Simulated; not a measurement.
TiCp(NH2)3 (C₅H₁₁N₃Ti), 20 atoms. Hardware: 4 threads of Arm Neoverse V1 on a shared host.

Correlated methods freeze 13 core orbitals; core or outer-core shells of Ti are correlated, in sets that lack core-valence functions.

Question: How many basis functions does each of these runs have, and roughly what does it cost? B3LYP-D4/def2-SVP, charge -1 doublet at the geometry of the charge 0 singlet, energy, from earlier orbitals; PBE-D4/def2-TZVPD, charge 0 singlet, energy, from earlier orbitals; r2SCAN-D4/def2-TZVP, charge 0 singlet, energy, from earlier orbitals; PBE0-D4/def2-TZVP, charge 0 singlet, energy, from earlier orbitals; PBE-D4/def2-SVP, charge -1 doublet at the geometry of the charge 0 singlet, energy, from earlier orbitals; B3LYP-D4/def2-TZVP, charge 1 doublet at the geometry of the charge 0 singlet, energy, from earlier orbitals; r2SCAN-D4/def2-TZVP, charge 0 triplet at the geometry of the charge 0 singlet, energy, from earlier orbitals; B3LYP-D4/def2-SVP, charge 0 singlet, relaxation, 10 steps; PBE0-D4/def2-SVP, charge -1 doublet at the geometry of the charge 0 singlet, energy; PBE-D4/def2-SVP, charge 0 singlet, energy, from earlier orbitals; PBE0-D4/def2-TZVPD, charge 0 singlet, energy, from earlier orbitals; RPA@PBE/def2-TZVP, charge 0 singlet, energy, from earlier orbitals.

Answer: Other jobs shared the machine, so times can vary by a factor of up to 3. A dash marks memory too small to be measured apart from the calling script's.

```tsv
run	functions	fitting or Cholesky vectors	wall time	peak host memory (GiB)
PBE-D4/def2-SVP, charge 0 singlet, energy, from earlier orbitals	198	2324	4.1 s	–
PBE-D4/def2-TZVPD, charge 0 singlet, energy, from earlier orbitals	443	2394	14 s	1.1
PBE0-D4/def2-TZVP, charge 0 singlet, energy, from earlier orbitals	359	2315	14 s	1.5
r2SCAN-D4/def2-TZVP, charge 0 singlet, energy, from earlier orbitals	359	2262	15 s	0.82
PBE-D4/def2-SVP, charge -1 doublet at the geometry of the charge 0 singlet, energy, from earlier orbitals	198	2324	21 s	0.85
PBE0-D4/def2-TZVPD, charge 0 singlet, energy, from earlier orbitals	443	2458	22 s	2.1
RPA@PBE/def2-TZVP, charge 0 singlet, energy, from earlier orbitals	359	2544	24 s	1.7
B3LYP-D4/def2-SVP, charge -1 doublet at the geometry of the charge 0 singlet, energy, from earlier orbitals	198	2078	25 s	1
PBE0-D4/def2-SVP, charge -1 doublet at the geometry of the charge 0 singlet, energy	198	2078	39 s	1.2
B3LYP-D4/def2-TZVP, charge 1 doublet at the geometry of the charge 0 singlet, energy, from earlier orbitals	359	2544	45 s	2.1
B3LYP-D4/def2-SVP, charge 0 singlet, relaxation, 10 steps	198	2323	68 s	0.77
r2SCAN-D4/def2-TZVP, charge 0 triplet at the geometry of the charge 0 singlet, energy, from earlier orbitals	359	2262	1.7 min	2.2
```
